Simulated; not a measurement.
Reactions of `C[SiH]1CO1`.

Isolated molecules relaxed with PBE0-D4/def2-TZVP; ΔE leaves out vibrations. CCSD(T)/CBS adds triple-zeta CCSD(T) − MP2 to the extrapolated MP2 energy (def2 sets, frozen cores). This one scheme is used for every species. DFT in def2-TZVPP. For As, Ge outer-core shells are correlated without core-valence functions, which leaves a few kJ/mol of doubt a bond. Scalar relativity is left out up to krypton. Each species was taken in one conformer, which may not be the lowest.

```tsv
reaction	CCSD/CBS(def2) (eV)	ωB97M-V (eV)	MP2/CBS(def2) (eV)
`C[SiH]1CO1` + `[OH][Ge]([OH])([SiH3])[Cl]` → `C[Si]1(Cl)CO1` + `[OH][GeH]([OH])[SiH3]`	-0.07	-0.07	-0.08
`C[SiH]1CO1` + `[CH3][Al]([F])[CH2][SiH3]` → `[SiH3]C[SiH]1CO1` + `[CH3][Al]([CH3])[F]`	0.07	0.07	0.07
`C[SiH]1CO1` + `SS` → `SS[SiH]1CO1` + CH₄	-0.65	-0.66	-0.75
`C[SiH]1CO1` → `C=C(O)[SiH3]`	0.81	0.84	0.93
`C[SiH]1CO1` + arsine → `[AsH2][SiH]1CO1` + CH₄	-0.30	-0.28	-0.36
`C[SiH]1CO1` + `CS[AsH2]` → `[AsH2][SiH]1CO1` + `CSC`	0.39	0.41	0.39
`C[SiH]1CO1` + `O[SiH2]C[SiH2]S` → `S[SiH]1CO1` + `C[SiH2]C[SiH2]O`	0.03	0.03	0.03
`C[SiH]1CO1` → `CC(=O)[SiH3]`	0.52	0.52	0.65
```

(1) Give the CCSD(T)/CBS values in the same order. (Estimate.)

Largest T1 diagnostic: 0.015, for `CC(=O)[SiH3]`.

Results:

(1) The program gave: -0.07, 0.07, -0.70, 0.81, -0.33, 0.37, 0.02, 0.52 eV.

Wall-clock times of runs on species here: PBE0-D4/def2-TZVP vibrational analysis (13 runs), 1.7 s to 3.6 min each. They ran on 2 to 4 threads of various AMD EPYC, Arm Neoverse and Intel Xeon processors (where recorded). Some shared hosts; development build.
